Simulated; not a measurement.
Consider the substitution at a C–O bond: `COC=O` + `COB(O)F` → `COB(F)OC` + `O=CO`.

Calculated with an electronic-structure code (gas phase, PBE0-D4/def2-TZVP geometries, no zero-point term in ΔE). CCSD(T)/CBS is the MP2 limit (def2-TZVPP, def2-QZVPP) plus CCSD(T) − MP2 in def2-TZVPP, frozen cores. This one scheme is used for every species. Functionals use def2-TZVPP. B3LYP here is the variant with VWN-RPA as its local correlation; programs differ in this. One conformer a species, not always the lowest.

(1) Is it downhill or uphill in electronic energy at CCSD(T)/CBS, and by how much? (An estimate is asked.)

(2) What do these levels give: BHLYP-D4, revPBE, BLYP, B3LYP, RPA@PBE/def2-TZVPP, MP2/def2-QZVPP? (An estimate is asked.)

Largest T1 diagnostic among the species: 0.016.

## Answers

(1) The calculation gave: Uphill: ΔE = +13.8 kJ/mol.

(2) The calculation gave: BHLYP-D4 11.2, revPBE 11.5, BLYP 11.7, B3LYP 11.9, RPA@PBE/def2-TZVPP 12.3, MP2/def2-QZVPP 15.1 kJ/mol.

Leaving LDA and LC-ωPBE aside and taking each functional with its dispersion term where it has one, the values, not all of them listed here, spread over 2.4 kJ/mol, from BLYP-D4 to PBE-QIDH. At CCSD(T), def2-SVP lies −3.9 kJ/mol from the extrapolated value and def2-TZVPP −0.5 kJ/mol.

Wall-clock times of runs on species here (5 atoms): LC-wPBE/def2-TZVPP single point, 1.6 s; CCSD(T)/def2-QZVPP single point, 8 min. They ran on 2 threads of AMD EPYC. The hosts were shared, and the program was a development build.
